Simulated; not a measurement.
## Molecular dynamics of CH7BClN

input.yaml

```yaml
crystal:
  periodic: [false, false, false]
  atoms:
    - { symbol: B, position_ang: [0.026444, 0.34665, 0.424022] }
    - { symbol: H, position_ang: [0.50181, 0.075094, 1.700524] }
    - { symbol: Cl, position_ang: [0.848198, -0.870243, -0.638773] }
    - { symbol: H, position_ang: [-1.155595, 0.238285, 0.574669] }
    - { symbol: "N", position_ang: [0.50782, 1.802763, 0.312404] }
    - { symbol: H, position_ang: [1.411921, 1.896328, -0.136598] }
    - { symbol: C, position_ang: [-0.431061, 2.853073, -0.039382] }
    - { symbol: H, position_ang: [0.032463, 3.83702, 0.082034] }
    - { symbol: H, position_ang: [-0.792542, 2.757425, -1.072795] }
    - { symbol: H, position_ang: [-1.29591, 2.803427, 0.626917] }
    - { symbol: H, position_ang: [0.660054, 1.007381, 1.484078] }
basis:
  gaussian: { orbitals: "6-31G*" }
hamiltonian:
  xc: pbe0
  dispersion: d4
md:
  timestep: 0.5
  n_steps: 184
  ensemble: nve
  temperature: 300.0
  initial_velocities: maxwell_boltzmann
  seed: 5227
```

Command:

```bash
$ dft run input.yaml --threads 1 --pin off --max-ram 2048MiB --backend cpu --events-out ev --progress --plain --runs-dir out
```

It starts at the highest image of a converged band. Of that band: Beside the main top the profile has a ripple of under 15 meV (maxima at images 2, 4), which may be a very shallow well or noise. Neighbouring images differ by up to 2.0 eV, so the band resolves the path poorly. A vibrational analysis at the climbing image gives one clearly imaginary mode, 1362i cm⁻¹: a first-order saddle point.

Output, in part (step lines, the closing report, with atoms numbered from 0):

```
md step     0: t =     0.00 fs  T =   300.0 K  F+E_penalty+E_count = -15831.06690452 eV  E_kin = 0.349002 eV  conserved = -15830.71790252 eV  (26 SCF iters)
[... lines left out ...]
Total energy: -15832.22018592 eV, -581.8233603682 hartree
Atom 0 at    -0.301287     0.523694    -0.543787 Å, force     0.811260     0.568422    -0.853121 eV/Å
Atom 1 at     1.322950    -3.161129     8.554737 Å, force    -0.294713    -0.151280    -0.401351 eV/Å
Atom 2 at     0.941347    -0.761135    -0.473665 Å, force    -0.396544    -0.177998    -0.202988 eV/Å
Atom 3 at    -1.451444     0.278972    -0.784075 Å, force     0.098884    -0.064990     0.621144 eV/Å
Atom 4 at     0.226580     1.838437    -0.550237 Å, force     0.319583    -0.901138     0.264763 eV/Å
Atom 5 at     1.228788     1.947332    -0.655978 Å, force     0.062459    -0.678030     0.039538 eV/Å
Atom 6 at    -0.224691     2.929508     0.238570 Å, force     0.374148     1.275847     1.617935 eV/Å
Atom 7 at     0.403318     3.804360    -0.003024 Å, force    -0.362644    -0.042666     0.048939 eV/Å
Atom 8 at    -1.248684     3.200260     0.051124 Å, force    -0.696146     0.041664    -0.118534 eV/Å
Atom 9 at    -0.098782     2.784296     1.373856 Å, force    -0.211019    -0.021156    -1.417592 eV/Å
Atom 10 at     0.893805    -3.381456     7.969684 Å, force     0.294731     0.151325     0.401268 eV/Å
Dipole moment:    -0.006946     0.525473     0.126038 e Å
```

The steps, from the saved trajectory:

| time (fs) | T (K) | potential energy less start (eV) | conserved less start (meV/atom) |
| --- | --- | --- | --- |
| 0.0 | 300 | 0.000 | 0.00 |
| 3.0 | 170 | 0.154 | 0.22 |
| 6.0 | 201 | 0.116 | 0.11 |
| 9.0 | 245 | 0.065 | 0.11 |
| 12.0 | 307 | -0.005 | 0.20 |
| 15.0 | 575 | -0.319 | 0.11 |
| 18.0 | 898 | -0.694 | 0.10 |
| 21.0 | 1168 | -1.009 | 0.07 |
| 24.0 | 1252 | -1.105 | 0.15 |
| 27.0 | 1384 | -1.261 | 0.06 |
| 30.0 | 1429 | -1.312 | 0.17 |
| 33.0 | 1476 | -1.368 | 0.07 |
| 36.0 | 1442 | -1.327 | 0.13 |
| 39.0 | 1477 | -1.368 | 0.17 |
| 42.0 | 1620 | -1.535 | 0.04 |
| 45.0 | 1597 | -1.508 | 0.13 |
| 48.0 | 1532 | -1.432 | 0.12 |
| 51.0 | 1459 | -1.347 | 0.15 |
| 54.0 | 1468 | -1.358 | 0.10 |
| 57.0 | 1463 | -1.351 | 0.14 |
| 60.0 | 1484 | -1.376 | 0.08 |
| 63.0 | 1441 | -1.326 | 0.13 |
| 66.0 | 1396 | -1.273 | 0.19 |
| 69.0 | 1418 | -1.300 | 0.06 |
| 72.0 | 1300 | -1.161 | 0.19 |
| 75.0 | 1242 | -1.095 | 0.10 |
| 78.0 | 1249 | -1.103 | 0.12 |
| 81.0 | 1321 | -1.186 | 0.14 |
| 84.0 | 1334 | -1.201 | 0.09 |
| 87.0 | 1232 | -1.082 | 0.17 |
| 90.0 | 1251 | -1.105 | 0.13 |

All steps were run. The conserved energy stayed within 0.24 meV per atom of its start (net change 0.091 meV per atom), so the integration is sound. The kinetic energy rose, since the run started high on the potential surface and went downhill. It ends in pieces (CH5BClN + H2), so much of that is their flight and rotation, not heat. A run of 0.092 ps of so small a system gives no equilibrium averages. The orbitals stay closed-shell, which can raise the energy where a bond breaks towards radicals; this wasn't checked here.

Between its relaxed ends the band would form H2–H11 and break B1–H2, N5–H11. These pairs go: H2–H11 0.97 → 0.76 Å, B1–H2 1.39 → 9.95 Å, N5–H11 1.42 → 10.01 Å. In the last frame they stand as after the step (other bonds may differ from the relaxed reactants and products). Also parted: B1–H11 1.40 → 9.44 Å. It ends as CH5BClN + H2. Pairs count as bonded within 1.25 times the sum of covalent radii (0.12 Å more for H–H).

Last frame:

```xyz
11
Properties=species:S:1:pos:R:3
B -0.301 0.524 -0.544
H 1.323 -3.161 8.555
Cl 0.941 -0.761 -0.474
H -1.451 0.279 -0.784
N 0.227 1.838 -0.550
H 1.229 1.947 -0.656
C -0.225 2.929 0.239
H 0.403 3.804 -0.003
H -1.249 3.200 0.051
H -0.099 2.784 1.374
H 0.894 -3.381 7.970
```

The run took 10 min on 1 thread of Arm Neoverse V1 (shared host), peak memory 0.18 GiB.
